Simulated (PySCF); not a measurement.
Excitations are Tamm–Dancoff values on a coarser integration grid. The basis has no diffuse functions, so Rydberg states are missing or too high.

Cartesian coordinates (Å):
```xyz
6

O     -0.9605     0.5220     0.5392
C     -0.0106    -0.0723    -0.0384
O      1.1110     0.5015     0.0040
H     -1.8148     0.0576     0.4915
H     -0.1515    -1.0304    -0.5468
H      1.8264     0.0216    -0.4494
```
Charge +1, spin multiplicity 1.

What is the computed T1 excitation (TDA), S1–T1 gap (TDA), vertical ionisation energy (Delta-SCF), HOMO–LUMO gap, HOMO, S1 oscillator strength, total energy and LUMO (PySCF 2.14.0 with PBE0-D4/def2-TZVP)?


```
Item                                           Value
--------------------------------------  ------------
T1 excitation (TDA)                          6.29 eV
S1–T1 gap (TDA)                              1.37 eV
vertical ionisation energy (Delta-SCF)      20.61 eV
HOMO–LUMO gap                                9.59 eV
HOMO                                       -17.76 eV
S1 oscillator strength                         0.000
total energy                            -189.9356 Ha
LUMO                                        -8.16 eV
```
